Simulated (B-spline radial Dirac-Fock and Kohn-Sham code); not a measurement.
# Dipole and non-dipole photoemission parameters of Th⁺ 6p3/2

System: thorium as Th⁺ in the configuration 1s2 2s2 2p6 3s2 3p6 3d10 4s2 4p6 4d10 4f14 5s2 5p6 5d10 6s2 6p6 6d1 7s2; threshold 32.39 eV (orbital energy of the model). These are calculated numbers from a radial finite-basis atomic code; the model is Dirac-Hartree-Slater photoionisation with a Latter tail; cross sections with all multipoles, angular parameters from the dipole term and its interference with E2.

For linearly polarised light dσ/dΩ = σ/(4π) [1 + β P₂(cos θ) + (δ + γ cos²θ) sin θ cos φ], with θ from the polarisation vector and φ the angle between the beam and the projection of the electron momentum on the plane normal to the polarisation.

| hν (eV) | σ (kb) | β | γ | δ |
| --- | --- | --- | --- | --- |
| 60 | 864 | 1.332 | 0.268 | -0.021 |
| 80 | 401 | 0.633 | 0.305 | -0.028 |
| 126 | 158 | -0.195 | 0.103 | -0.005 |
| 140 | 133 | -0.261 | 0.046 | 0.004 |
| 150 | 119 | -0.281 | 0.013 | 0.010 |
| 192 | 84.6 | -0.217 | -0.061 | 0.028 |
| 207 | 76.7 | -0.166 | -0.068 | 0.033 |
| 415 | 31.5 | 0.508 | 0.101 | 0.040 |
| 600 | 19.4 | 0.844 | 0.239 | 0.028 |
| 658 | 17.1 | 0.918 | 0.267 | 0.024 |
| 786 | 13.3 | 1.050 | 0.305 | 0.017 |
| 809 | 12.8 | 1.070 | 0.310 | 0.016 |
| 878 | 11.4 | 1.125 | 0.319 | 0.013 |
| 1000 | 9.40 | 1.206 | 0.325 | 0.008 |
| 1020 | 9.12 | 1.218 | 0.324 | 0.007 |
| 2000 | 3.13 | 1.531 | 0.169 | -0.006 |
| 2200 | 2.67 | 1.564 | 0.133 | -0.005 |
| 2660 | 1.93 | 1.620 | 0.061 | -0.004 |
| 2800 | 1.76 | 1.634 | 0.043 | -0.004 |
| 3090 | 1.48 | 1.659 | 0.011 | -0.002 |
| 4000 | 0.915 | 1.711 | -0.045 | 0.003 |
| 4180 | ? | ? | ? | ? |
| 4780 | 0.649 | 1.738 | -0.049 | 0.007 |
| 4950 | 0.605 | 1.743 | -0.045 | 0.007 |
| 5060 | 0.580 | 1.745 | -0.042 | 0.008 |
| 5210 | 0.547 | 1.749 | -0.037 | 0.009 |
| 7260 | 0.276 | 1.775 | 0.097 | 0.017 |
| 7540 | 0.255 | 1.777 | 0.123 | 0.018 |
| 11800 | 0.0938 | 1.772 | 0.589 | 0.029 |
| 15000 | 0.0531 | 1.753 | 0.953 | 0.036 |

Q: Give the values at 4180 eV.

A: σ = 0.841 kb, β = 1.718, γ = -0.049, δ = 0.004.
